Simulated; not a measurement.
Reactions of C3H6BI, SMILES `BC(=C)CI`.

Calculated with an electronic-structure code (gas phase, PBE0-D4/def2-TZVP geometries, no zero-point term in ΔE). CCSD(T)/CBS is the MP2 limit (def2-TZVPP, def2-QZVPP) plus CCSD(T) − MP2 in def2-TZVPP, frozen cores. This one scheme is used for every species, atoms too. Functionals use def2-TZVPP. Open shells (•) are unrestricted, without spin–orbit coupling. Spin–orbit coupling would lower the free atoms: a little for B, C; strongly for I. Elements past krypton have def2 core potentials. Bonds to Br, I are less sure, by a few kJ/mol each and by 10 to 20 or more in all where they break to atoms, as the def2 sets lack core-valence functions. Scalar relativity is left out up to krypton. One conformer a species, not always the lowest.

```
                                               reaction  CCSD(T)/CBS(def2) (kJ/mol)
                     `BC(=C)CI` → B• + 3 C• + 6 H• + I•                        4149
                `BC(=C)CI` + `COCN` → `BNCOC` + `C=CCI`                           ?
`BC(=C)CI` + `O[Si](O)(O)O` → `BO[Si](O)(O)O` + `C=CCI`                        -105
                  `BC(=C)CI` + `CBS` → `BSBC` + `C=CCI`                         -49
  `BC(=C)CI` + `C[SiH](O)Br` → `BO[SiH](C)Br` + `C=CCI`                           ?
                       `BC(=C)CI` + H₂ → `BC(=C)C` + HI                         -53
```

Fill in the missing values. (Estimate.)

The program gave: `BC(=C)CI` + `COCN` → `BNCOC` + `C=CCI`: -121.5 kJ/mol; `BC(=C)CI` + `C[SiH](O)Br` → `BO[SiH](C)Br` + `C=CCI`: -112.9 kJ/mol.

Largest T1 diagnostic: 0.014, for B•.

Wall-clock times of runs on species here (2 to 13 atoms): PBE0-D4/def2-TZVPP single point (13 runs), 0.05 to 5 s each; PBE0-D4/def2-TZVP vibrational analysis (8 runs), 0.15 s to 4.1 min each. They ran on 2 to 4 threads of various AMD EPYC, Arm Neoverse and Intel Xeon processors (where recorded). Some hosts were shared, so the times are rough. The program was a development build.
